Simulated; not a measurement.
Question: All-electron atom: Og I in [Rn] 5f14 6d10 7s2 7p6 (a chosen configuration; the ground configuration is not known). Calculated with a radial shooting solver on a logarithmic mesh with Libxc functionals: scalar-relativistic Kohn-Sham, SCAN, spin-unpolarised, spherical densities, finite nucleus; meta-GGA in the generalised Kohn-Sham scheme; Fermi nuclear charge, rms radius 6.14 fm (estimated from 0.836 A^(1/3) + 0.57 fm). Some entries of the table are withheld. Estimate them.

orbital  occ.  eigenvalue (eV)  r(max) (bohr)  <r^2> (bohr^2)
1s          2        -222899.9       0.004485       0.0001153
2s          2        -46723.03        0.03066        0.001662
2p          6        -33598.48        0.02959        0.001857
3s          2        -12719.82        0.08992         0.01097
3p          6        -9239.808         0.1005         0.01389
3d         10        -7360.282        0.08396         0.01203
4s          2        -3757.539         0.2001         0.04895
4p          6        -2634.048         0.2287         0.06450
4d         10        -1918.049         0.2321         0.06995
4f         14        -1285.307         0.1950         0.06246
5s          2        -1040.319         0.3965          0.1857
5p          6        -662.7717            (1)          0.2556
5d         10        -395.5089         0.5056          0.3226
6s          2        -220.8074         0.7691          0.7212
5f         14              (2)         0.5444          0.4296
6p          6        -112.2580         0.9358           1.119
6d         10         -36.4182          1.145           1.911
7s          2         -27.7747          1.623           3.678
7p          6          -7.4437          2.273           8.180

Answer: 
(1) 5p r(max) (bohr): 0.4619
(2) 5f eigenvalue (eV): -155.6640

The calculation behind this took 0.26 s of wall time on one thread (processor not recorded).
